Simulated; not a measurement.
The numbers below are computed, except where a source is named.
Question: All-electron atom: Am II in [Rn] 5f7 7s1 (the NIST ground configuration). Level of theory: scalar-relativistic Kohn-Sham, BLYP, spin-polarised, spherical densities, point nucleus; open shells are filled with parallel spins first (spin-orbit coupling, left out, can overturn this in heavy ions) (a radial shooting solver on a logarithmic mesh with Libxc functionals). Some entries of the table are withheld. Estimate them.

orbital  occ.  eigenvalue (eV)  <r^2> (bohr^2)  <r> (bohr)
1s up       1        -125677.0       0.0002380     0.01298
1s down     1        -125677.0       0.0002380     0.01298
2s up       1        -23793.53        0.003543     0.05451
2s down     1        -23793.51        0.003543     0.05451
2p up       3        -19515.73        0.003231     0.05131
2p down     3        -19515.70        0.003231     0.05131
3s up       1        -6072.427         0.02271      0.1408
3s down     1        -6071.707         0.02271      0.1408
3p up       3        -4895.237         0.02471      0.1459
3p down     3        -4894.481         0.02471      0.1459
3d up       5        -3929.635         0.02063      0.1329
3d down     5        -3929.043         0.02063      0.1329
4s up       1        -1579.178          0.1041      0.3038
4s down     1        -1578.700          0.1041      0.3038
4p up       3        -1195.480          0.1227      0.3289
4p down     3        -1195.081          0.1227      0.3289
4d up       5        -828.6290          0.1334      0.3406
4d down     5        -828.1889          0.1333      0.3406
4f up       7        -446.1820          0.1301      0.3339
4f down     7        -445.4847          0.1300      0.3338
5s up       1        -359.5857          0.4384      0.6264
5s down     1        -357.2758          0.4362      0.6247
5p up       3        -239.4269          0.5619      0.7077
5p down     3        -236.4030          0.5584      0.7054
5d up       5        -118.1479          0.7745      0.8259
5d down     5        -114.4782          0.7701      0.8232
6s up       1         -58.1079           2.131       1.381
6s down     1         -54.5402           2.176       1.395
6p up       3         -29.8368           3.387       1.733
6p down     3         -27.1477           3.534       1.768
5f up       7          -9.6995             (1)       1.329
7s up       1          -9.3859           14.99       3.659
7s down     0          -8.4336           15.98       3.775
6d up       0          -7.0886           10.67       3.013
5f down     0          -6.1478             (2)       1.424
7p up       0          -5.2405           27.94       4.986

Answer: 
(1) 5f up <r^2> (bohr^2): 2.220
(2) 5f down <r^2> (bohr^2): 2.664

The calculation behind this took 0.32 s of wall time on one thread (processor not recorded).
